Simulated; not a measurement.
Program: an electronic-structure code.

Input file:

```yaml
crystal:
  periodic: [false, false, false]
  atoms:
    - { symbol: Al, position_ang: [0.027374, -0.131682, 0.256784] }
    - { symbol: H, position_ang: [-0.739574, 0.915539, 1.129231] }
    - { symbol: Cl, position_ang: [1.975647, 0.282532, -0.460931] }
    - { symbol: Cl, position_ang: [-1.327719, -0.961509, -1.414795] }
    - { symbol: O, position_ang: [0.01956, -1.866577, 0.910859] }
    - { symbol: Al, position_ang: [-1.009102, -2.959397, -0.216844] }
    - { symbol: H, position_ang: [-0.075243, -3.942951, -1.021228] }
    - { symbol: H, position_ang: [-2.390203, -3.339815, 0.43834] }
    - { symbol: H, position_ang: [0.748258, -2.20594, 1.449285] }
basis:
  gaussian: { orbitals: def2-SVP }
hamiltonian:
  xc: b3lyp
  dispersion: d4
neb:
  order_check: false
  images: 7
  f_tol: 0.05
  max_iterations: 8
  final_atoms:
    - { symbol: Al, position_ang: [-0.05212823, -0.43833315, -0.42541182] }
    - { symbol: H, position_ang: [0.06117623, 0.06563899, 1.85692802] }
    - { symbol: Cl, position_ang: [1.89512548, 0.06256821, -1.0206344] }
    - { symbol: Cl, position_ang: [-1.50236971, 1.07800703, -0.32516459] }
    - { symbol: O, position_ang: [-0.49859694, -2.05524311, -0.27552021] }
    - { symbol: Al, position_ang: [-0.97191939, -3.69313301, -0.20978179] }
    - { symbol: H, position_ang: [-0.79160602, -4.45468122, 1.16296364] }
    - { symbol: H, position_ang: [-1.56371708, -4.35633629, -1.5149587] }
  initial_path: idpp
```

Command:

```bash
$ dft run input.yaml --threads 2 --pin off --max-ram 3072MiB --backend cpu --events-out ev --progress --plain --runs-dir out
```

What does the program answer?

The program refused the input.

```
Error: invalid value for `neb.final_atoms`: lists 8 atoms but crystal.atoms has 9 — the final endpoint must contain the same atoms in the same order
```

Run time: the B3LYP-D4/def2-SVP path search behind this (9 atoms in its input) lasted 0.02 s of wall time on 2 threads of Intel Xeon 6975P-C (Granite Rapids). The host was shared, so the time is rough. The program was a development build.
